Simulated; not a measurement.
An input meant for SnH4 (charge 0, singlet).

```yaml
crystal:
  periodic: [false, false, false]
  atoms:
    - {symbol: Sn, position_ang: [0.000158, -0.000047, 0.000024]}
    - {symbol: H, position_ang: [0.010831, -0.018707, 1.716007]}
    - {symbol: H, position_ang: [1.614274, 0.011012, -0.582740]}
    - {symbol: H, position_ang: [-0.816703, 1.404937, -0.551110]}
    - {symbol: H, position_ang: [-0.808560, -1.397196, -0.582190]}
basis:
  gaussian: {orbitals: def2-mTZVPP}
total_charge: 3
magnetization: {spin_polarized: true, initial_magnetization: 1}
hamiltonian: {xc: {name: wB97}}
scf: {omitted_lower_state_checks: [starts]}
output: {forces: true}
```

```sh
$ dft run in.yaml --threads 4 --pin off --events-out ev --progress --plain --max-ram 3916MiB
```

Output, abridged:

```
Functional definition: wB97
609 factors; their error is unknown
216 factors; integrals over basis functions are off by at most 1.9e-5 eV
mean field evaluation 1: about -5838.4303 eV, gradient 9.6e0 eV
mean field evaluation 2: about -5839.0039 eV, gradient 6.2e0 eV
mean field evaluation 4: about -5839.2579 eV, gradient 1.3e0 eV
mean field evaluation 8: about -5839.2473 eV, gradient 5.7e-1 eV
mean field evaluation 16: about -5841.2197 eV, gradient 2.7e-4 eV
mean field -5841.21971239 eV, -214.6608651094 hartree, gradient 1.2e-5 eV, S^2 1.767335; 0 other end points of the search recorded, 0 dependent functions left out
reference -5841.21970633 eV, -214.6608648866 hartree; 12, 11 occupied and 44, 45 virtual orbitals, 609 factors
Total energy: -5841.21970633 eV, -214.6608648866 hartree
Atom 0 at     0.000158    -0.000047     0.000024 Å, force     0.634745     1.095905     0.456963 eV/Å
Atom 1 at     0.010831    -0.018707     1.716007 Å, force    -0.015038    -0.090128     2.898732 eV/Å
Atom 2 at     1.614274     0.011012    -0.582740 Å, force     2.716001    -0.039438    -1.016734 eV/Å
Atom 3 at    -0.816703     1.404937    -0.551110 Å, force    -1.424963     2.335156    -0.963203 eV/Å
Atom 4 at    -0.808560    -1.397196    -0.582190 Å, force    -1.910744    -3.301495    -1.375758 eV/Å
Dipole moment:    -0.042359    -0.073128    -0.030495 e Å
Checks for a lower state left out: starts
```

(1) Something in this input is off. What?

## Answers

(1) The charge is far from what the species holds (3 typed, 0 meant). The calculation finished and met its thresholds. The result belongs to that input, not to the species as meant. The charge 3 doublet is spin-contaminated (final ⟨S²⟩ up to 1.77, 0.75 for a pure state).

Run time: the calculation behind this (5 atoms in its input) needed 1.4 s (wall time) on 4 threads of Arm Neoverse V2. The host was shared with other jobs. The program was a development build.
